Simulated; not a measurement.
Results of a calculation; reference values are marked as such.
Al V, 9 electrons, occupied as [He] 2s2 2p5.

Code: a radial shooting solver on a logarithmic mesh with Libxc functionals. Model: scalar-relativistic Kohn-Sham, PBE, spin-polarised, spherical densities, finite nucleus; open shells are filled with parallel spins first; Fermi nuclear charge, rms radius 3.061 fm.

Energy parts (eV):
total: -6430.017
kinetic: 6444.447
electron-nucleus: -14755.074
Hartree: 2332.589
exchange-correlation: -451.979

Orbitals (lengths in bohr, moments of r in powers of bohr; <r^-3> diverges for s and p1/2; r(max) is where P^2 peaks):
orbital	occ.	eigenvalue (eV)	<r^2>	r(max)	<r^-3>	<1/r>
1s up	1	-1591.259	0.01945	0.07836	-	12.63
1s down	1	-1589.809	0.01941	0.07833	-	12.64
2s up	1	-177.6781	0.4313	0.4871	-	2.430
2s down	1	-174.7442	0.4363	0.4885	-	2.415
2p up	3	-140.1701	0.3971	0.4147	39.79	2.324
2p down	2	-136.9613	0.4049	0.4170	39.26	2.309

The highest occupied level is 2p down at -136.96 eV. For comparison, the ionisation energy in NIST's Atomic Spectra Database is 153.83 eV (semi-empirical). In exact Kohn-Sham theory the highest level is minus the ionisation energy, but local and semilocal functionals leave it too shallow, through self-interaction and a potential that decays too fast; potentials with the right tail come closer.

The run behind this took 0.09 s on one thread (processor not recorded).
